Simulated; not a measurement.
Species: neutral copper. Configuration: [Ne] 3s2 3p4 3d10 4s1 4d2 (not the ground configuration). Method: non-relativistic Kohn-Sham, r2SCAN, spin-polarised, spherical densities, point nucleus; open shells are filled with parallel spins first; meta-GGA in the generalised Kohn-Sham scheme; computed with a radial shooting solver on a logarithmic mesh with Libxc functionals.

Unscreened Slater integrals over Kohn-Sham orbitals (eV). They are taken over the spin-up orbitals.

integral     value
F0(4d,4d)   4.0603
F2(4d,4d)   2.0240
F4(4d,4d)   1.2969
F0(4d,4s)   5.2936
G2(4d,4s)  0.88250
F0(4d,3d)   5.5498
F2(4d,3d)  0.44679
F4(4d,3d)  0.15480
G0(4d,3d)  0.15389
G2(4d,3d)  0.14398
G4(4d,3d)  0.10166
F0(4d,3p)   5.5687
F2(4d,3p)  0.36812
G1(4d,3p)  0.14606
G3(4d,3p)  0.10474
F0(4s,4s)   10.826
F0(4s,3d)   13.747
G2(4s,3d)   1.3885
F0(4s,3p)   13.940
G1(4s,3p)  0.84243
F0(3d,3d)   29.731
F2(3d,3d)   13.864
F4(3d,3d)   8.6479
F0(3d,3p)   31.361
F2(3d,3p)   14.912
G1(3d,3p)   18.352
G3(3d,3p)   11.203
F0(3p,3p)   33.410
F2(3p,3p)   16.760

Derived for the open shells (J is the average intra-shell exchange parameter used in DFT+U). 3p: J = F2/5 = 3.352 eV; in LS coupling 1D lies 6 F2/25 = 4.022 eV above 3P. 4d: Racah B = F2/49 - 5 F4/441 = 0.02660 eV, C = 35 F4/441 = 0.1029 eV, C/B = 3.87, F4/F2 = 0.641, J = (F2 + F4)/14 = 0.2372 eV.

Cost: the calculation behind this took 0.13 s of wall time on one thread of Arm Neoverse V2. The host was shared with other jobs.
